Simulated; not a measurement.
`[OH][AlH][SiH3]` + `C[SeH]` → `[OH][AlH][CH2][SeH]` + SiH₄  (formal exchange of groups at the Al–Si bond)

Program: an electronic-structure code. Geometries: PBE0-D4/def2-TZVP. ΔE: electronic, gas phase. CBS: MP2 limit from def2 TZ/QZ plus the TZ coupled-cluster correction, frozen cores. This one scheme is used for every species. DFT in def2-TZVPP. For Se outer-core shells are correlated without core-valence functions, which leaves a few kJ/mol of doubt a bond. Scalar relativity is left out up to krypton. Each species was taken in one conformer, which may not be the lowest. Close contacts that the SMILES don't draw, and that count in the energies: Se···Al 2.72 Å in `[OH][AlH][CH2][SeH]`.

`[OH][AlH][SiH3]`:

Cartesian coordinates in Å:
```
O 1.804 0.066 1.232
Al 0.194 0.485 0.890
Si -0.747 -0.436 -1.173
H 2.267 0.366 2.013
H -0.589 1.422 1.909
H -1.334 0.646 -2.015
H -1.855 -1.386 -0.862
H 0.260 -1.163 -1.994
```

`C[SeH]`:

```xyz
6

C     0.103   -0.041   -0.535
Se    0.414    0.594    1.281
H     0.189   -1.123   -0.582
H     0.882    0.410   -1.147
H    -0.871    0.287   -0.893
H    -0.718   -0.127    1.875
```

`[OH][AlH][CH2][SeH]`:

```xyz
9

O    -0.118   -1.037    1.933
Al   -0.517   -0.611    0.334
C     0.955    0.045   -0.745
Se    0.258    1.889   -0.406
H    -0.777   -1.229    2.596
H    -1.971   -0.811   -0.258
H     1.930    0.039   -0.256
H     1.078   -0.090   -1.816
H    -0.837    1.804   -1.382
```

SiH₄:

Cartesian coordinates in Å:
```
Si 0.000 0.000 0.000
H -0.344 -0.779 -1.216
H -0.525 1.382 -0.133
H 1.475 0.044 0.159
H -0.607 -0.648 1.190
```

```csv
level,ΔE (kJ/mol)
ωB97X-V,-7.0
HF/def2-TZVPP,-1.7
```

Q: What does CCSD(T)/CBS give? (Best estimate.)

A: Computed: -13.2 kJ/mol. The listed levels differ from it by 6.2, 11.5 kJ/mol.

Q: What do rigid-rotor, harmonic-oscillator terms from PBE0-D4/def2-TZVP frequencies (298.15 K, 1 bar) make of the CCSD(T)/CBS value? (Best estimate.)

A: the program gave: ΔZPE = -7.9 kJ/mol, ΔH = -21.4 kJ/mol, ΔS = -47 J/(mol·K), ΔG = -7.5 kJ/mol. Modes under 50 cm⁻¹ make the entropy rough.

Largest T1 diagnostic among the species: 0.014.

At CCSD(T), def2-SVP lies +3.2 kJ/mol from the extrapolated value and def2-TZVPP +1.2 kJ/mol. In def2-TZVPP, CCSD(T) changes the Hartree–Fock value by −10.3 kJ/mol (the triples alone add −2.8 kJ/mol) and MP2 changes it by −19.0 kJ/mol. The D4 term adds −5.6 kJ/mol with B3LYP and −2.9 kJ/mol with PBE0; it sums over pairs of atoms, weighted by their polarisabilities, and B3LYP, whose exchange is more repulsive, gets the larger term.

B3LYP here is the variant with VWN-RPA as its local correlation; programs differ in this.

CCSD(T)/CBS has its own doubt, a few kJ/mol and more with outer-core shells, so smaller differences from it don't rank the levels.

Wall times of runs on species here (5 to 9 atoms): CCSD(T)/def2-SVP single point (4 runs), 0.15 to 4.6 s each; PBE0-D4/def2-TZVPP single point (4 runs), 0.45 to 4 s each; wB97X-V/def2-TZVPP single point (4 runs), 1.9 to 8 s each; PBE0-D4/def2-TZVP relaxation (4 runs), 2 to 23 s each; CCSD(T)/def2-TZVPP single point (4 runs), 1 s to 2.3 min each; PBE0-D4/def2-TZVP vibrational analysis (4 runs), 9 s to 2 min each. They ran on 2 to 4 threads of Arm Neoverse V1 (where recorded). Some hosts were shared, so the times are rough. The program was a development build.
